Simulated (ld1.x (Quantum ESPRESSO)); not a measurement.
## PBE TM dataset for Ru (Z = 44), scalar-relativistic all-electron reference.

ld1.x (Quantum ESPRESSO) 7.5 was run on this input:

```
&input
   title='Ru', zed=44., rel=1, dft='PBE', iswitch=3,
   config='[Kr] 4d7 5s0 5p0',
   nld=3, rlderiv=1.90, eminld=-8.0, emaxld=5.0, deld=0.04
 /
 &inputp
   pseudotype=2, tm=.true., lloc=2,
   nlcc=.false.,
   file_pseudopw='Ru.UPF', file_wfcaegen='ae.wfc', file_wfcncgen='nc.wfc', file_beta='beta', file_chi='chi'
 /
3
4S  1  0   2.00   0.00  1.05  1.05  0.0
4P  2  1   6.00   0.00  1.60  1.60  0.0
4D  3  2   7.00   0.00  1.75  1.75  0.0
 &test
   configts(1)='4s2 4p6 4d7 5s0 5p0'
 /
```

Command:

```bash
ld1.x < Ru.in > Ru.out
```

Output (shortened: banner, matrices, multipoles, cross overlaps and the repeated all-electron block are left out):

```
Program LD1 v.7.5
     --------------------------- All-electron run ----------------------------

     Ru
     scalar relativistic calculation

     atomic number is 44.00
     dft =PBE   lsd =0 sic =0 latt =0  beta=0.20 tr2=1.0E-14
     Exchange-correlation= PBE
                           (   1   4   3   4   0   0   0)
     mesh =1233 r(mesh) = 101.06970 a.u. xmin = -7.00 dx = 0.01250
     1 Ry =  13.60569312 eV, c = 137.03599908

     n l     nl                  e(Ry)          e(Ha)          e(eV)
     1 0     1S 1( 2.00)     -1612.9276      -806.4638    -21944.9979
     2 0     2S 1( 2.00)      -232.3617      -116.1809     -3161.4426
     2 1     2P 1( 6.00)      -208.1583      -104.0792     -2832.1381
     3 0     3S 1( 2.00)       -41.3618       -20.6809      -562.7566
     3 1     3P 1( 6.00)       -33.4077       -16.7038      -454.5347
     4 0     4S 1( 2.00)        -6.1572        -3.0786       -83.7727
     4 1     4P 1( 6.00)        -3.9581        -1.9790       -53.8525
     3 2     3D 1(10.00)       -20.6104       -10.3052      -280.4186
     4 2     4D 1( 7.00)        -0.9219        -0.4609       -12.5430
     5 0     5S 1( 0.00)        -0.7714        -0.3857       -10.4957
     5 1     5P 1( 0.00)        -0.4498        -0.2249        -6.1204

     final scf error:  1.4E-15 reached in  33 iterations

     Etot =   -9060.974636 Ry,   -4530.487318 Ha, -123280.840289 eV

     Ekin =    9369.976327 Ry,    4684.988164 Ha,  127485.022478 eV
     Encl =  -21835.090324 Ry,  -10917.545162 Ha, -297081.538259 eV
     Eh   =    3670.593462 Ry,    1835.296731 Ha,   49940.968223 eV
     Exc  =    -266.454101 Ry,    -133.227051 Ha,   -3625.292731 eV

     normalization and overlap integrals

     s(1S/1S) =  1.000000  <r> =   0.0334  <r2> =    0.0015  r(max) =   0.0216
     s(2S/2S) =  1.000000  <r> =   0.1457  <r2> =    0.0250  r(max) =   0.1229
     s(2P/2P) =  1.000000  <r> =   0.1270  <r2> =    0.0197  r(max) =   0.0981
     s(3S/3S) =  1.000000  <r> =   0.4027  <r2> =    0.1856  r(max) =   0.3600
     s(3P/3P) =  1.000000  <r> =   0.4030  <r2> =    0.1888  r(max) =   0.3555
     s(4S/4S) =  1.000000  <r> =   1.0197  <r2> =    1.1789  r(max) =   0.9193
     s(4P/4P) =  1.000000  <r> =   1.1293  <r2> =    1.4633  r(max) =   0.9785
     s(3D/3D) =  1.000000  <r> =   0.3841  <r2> =    0.1767  r(max) =   0.3022
     s(4D/4D) =  1.000000  <r> =   1.6422  <r2> =    3.3079  r(max) =   1.2102
     s(5S/5S) =  1.000000  <r> =   3.0598  <r2> =   10.6397  r(max) =   2.5943
     s(5P/5P) =  1.000000  <r> =   3.9514  <r2> =   17.8269  r(max) =   3.3311

     ------------------------ End of All-electron run ------------------------

     --------------------- Generating NC pseudopotential ---------------------

      Generating local pot.: lloc=2, matching radius rcloc =   1.7500

      Wfc   4S  rcut= 1.042  Using Troullier-Martins method

      Wfc   4P  rcut= 1.593  Using Troullier-Martins method

     ------------------- End of pseudopotential generation -------------------

     Computing logarithmic derivative in   1.90996
     Computing logarithmic derivative in   1.90996
     Computing the partial wave expansion
     R is outside the sphere for l=    0 j= 0.00
     R is outside the sphere for l=    1 j= 0.00
       no projector for channel:   2

     ---------------------- Testing the pseudopotential ----------------------

     Ru
     scalar relativistic calculation

     atomic number is 44.00   valence charge is 16.00
     dft =PBE   lsd =0 sic =0 latt =0  beta=0.20 tr2=1.0E-14
     mesh =1233 r(mesh) = 101.06970 xmin = -7.00 dx = 0.01250

     n l     nl             e AE (Ry)        e PS (Ry)    De AE-PS (Ry)
     1 0     4S   1( 2.00)       -6.15718       -6.15729        0.00011
     2 1     4P   1( 6.00)       -3.95809       -3.95810        0.00001
     3 2     4D   1( 7.00)       -0.92189       -0.92190        0.00000
     2 0     5S   1( 0.00)       -0.77142       -0.76945       -0.00197
     3 1     5P   1( 0.00)       -0.44984       -0.45129        0.00145

     eps = 5.6E-15  iter = 22

     Etot =   -9060.974636 Ry,   -4530.487318 Ha, -123280.840289 eV
     Etotps =  -188.692848 Ry,     -94.346424 Ha,   -2567.296984 eV

     Ekin =      66.125369 Ry,      33.062684 Ha,     899.681475 eV
     Encl =    -397.124540 Ry,    -198.562270 Ha,   -5403.154620 eV
     Ehrt =     152.048231 Ry,      76.024116 Ha,    2068.721574 eV
     Ecxc =     -19.527541 Ry,      -9.763770 Ha,    -265.685725 eV
     Epseu=       9.785632 Ry,       4.892816 Ha,     133.140312 eV

     ---------------------- End of pseudopotential test ----------------------
```

Generation and configuration tests took about 1.3 s on one core of a shared server CPU.
